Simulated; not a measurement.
The gradient vanishes at this geometry of SiF2Cl2.

```xyz
5

Si     0.0845     0.0845     0.0112
F      1.6867     0.0880     0.1172
F      0.0880     1.6867     0.1172
Cl    -1.9830     0.1239    -0.1227
Cl     0.1239    -1.9830    -0.1227
```
Charge 0, spin multiplicity 1.

Q: Minimum or saddle, according to frozen-core MP2/def2-TZVP, restricted?

A: First-order saddle, 186i cm⁻¹. Modes (cm⁻¹): 186i, 270, 350, 388, 414, 454, 516, 889, 907. The lowest imaginary mode moves mainly F2, F3. Stepping along it and relaxing lowers the energy by 63.7 kcal/mol: the bonds are kept, in a shape that is tetrahedral (that point against this one: Cl–Si 2.01 against 2.07 Å; sorted bond angles differing by up to 69°), and the point group is then C2v (minimum).
